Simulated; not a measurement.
Reactions of `[SiH3][AlH][S][SiH3]`.

Calculated with an electronic-structure code (gas phase, PBE0-D4/def2-TZVP geometries, no zero-point term in ΔE). CCSD(T)/CBS is the MP2 limit (def2-TZVPP, def2-QZVPP) plus CCSD(T) − MP2 in def2-TZVPP, frozen cores. This one scheme is used for every species. Functionals use def2-TZVPP. For Br, Ge outer-core shells are correlated without core-valence functions, which leaves a few kJ/mol of doubt a bond. Scalar relativity is left out up to krypton. One conformer a species, not always the lowest. Close contacts that the SMILES don't draw, and that count in the energies: H···Al 2.00 Å in `N[SiH2][AlH][S][SiH3]`.

```json
{"reaction": "`[SiH3][AlH][S][SiH3]` + `[OH][Al]([F])[SH]` → `[F][Al]([SH])[O][SiH3]` + `[SiH3][AlH][SH]`", "r2SCAN-D4 (kJ/mol)": "-44", "PBE0-D4 (kJ/mol)": "-37", "ωB97X-V (kJ/mol)": "-49", "HF/CBS(def2) (kJ/mol)": "-80"}
{"reaction": "`[SiH3][AlH][S][SiH3]` + `N[SiH3]` → `N[SiH2][AlH][S][SiH3]` + SiH₄", "r2SCAN-D4 (kJ/mol)": "3", "PBE0-D4 (kJ/mol)": "2", "ωB97X-V (kJ/mol)": "8", "HF/CBS(def2) (kJ/mol)": "30"}
{"reaction": "`[SiH3][AlH][S][SiH3]` + HBr → `[SiH3]Br` + `[SiH3][AlH][SH]`", "r2SCAN-D4 (kJ/mol)": "-28", "PBE0-D4 (kJ/mol)": "-26", "ωB97X-V (kJ/mol)": "-30", "HF/CBS(def2) (kJ/mol)": "-47"}
{"reaction": "`[SiH3][AlH][S][SiH3]` + `[OH][GeH]([F])[SH]` → `[OH][GeH]([F])[S][SiH3]` + `[SiH3][AlH][SH]`", "r2SCAN-D4 (kJ/mol)": "0", "PBE0-D4 (kJ/mol)": "1", "ωB97X-V (kJ/mol)": "-1", "HF/CBS(def2) (kJ/mol)": "-3"}
{"reaction": "`[SiH3][AlH][S][SiH3]` + `BC=C` → `B/C=[CH]/[AlH][SiH3]` + `[SiH3]S`", "r2SCAN-D4 (kJ/mol)": "134", "PBE0-D4 (kJ/mol)": "133", "ωB97X-V (kJ/mol)": "128", "HF/CBS(def2) (kJ/mol)": "125"}
{"reaction": "`[SiH3][AlH][S][SiH3]` + `[F][AlH][SH]` → `[F][AlH][S][SiH3]` + `[AlH2][S][SiH3]`", "r2SCAN-D4 (kJ/mol)": "-47", "PBE0-D4 (kJ/mol)": "-42", "ωB97X-V (kJ/mol)": "-49", "HF/CBS(def2) (kJ/mol)": "-62"}
{"reaction": "`[SiH3][AlH][S][SiH3]` + `NC(N)O` → `NC(N)(O)[SiH3]` + `[AlH2][S][SiH3]`", "r2SCAN-D4 (kJ/mol)": "43", "PBE0-D4 (kJ/mol)": "51", "ωB97X-V (kJ/mol)": "41", "HF/CBS(def2) (kJ/mol)": "45"}
```

**Question.** Give the CCSD(T)/CBS values in the same order. (Estimate.)

**Answer.** The calculation gave: -47, 9, -29, 0, 131, -50, 42 kJ/mol.

Largest T1 diagnostic: 0.013, for `[SiH3][AlH][S][SiH3]`.

Wall times of runs on species here (2 to 13 atoms): PBE0-D4/def2-TZVPP single point (19 runs), 0.45 to 4.9 s each; r2SCAN-D4/def2-TZVPP single point (19 runs), 1.1 to 8 s each; MP2/def2-QZVPP single point (14 runs), 5.5 to 34 s each; PBE0-D4/def2-TZVP relaxation (19 runs), 2 to 99 s each; CCSD(T)/def2-QZVPP single point (5 runs), 6.5 s to 4.3 min each; PBE0-D4/def2-TZVP vibrational analysis (15 runs), 3.5 s to 2.4 min each. They ran on 2 to 4 threads of various AMD EPYC, Arm Neoverse and Intel Xeon processors (where recorded). Some hosts were shared, so the times are rough. The program was a development build.
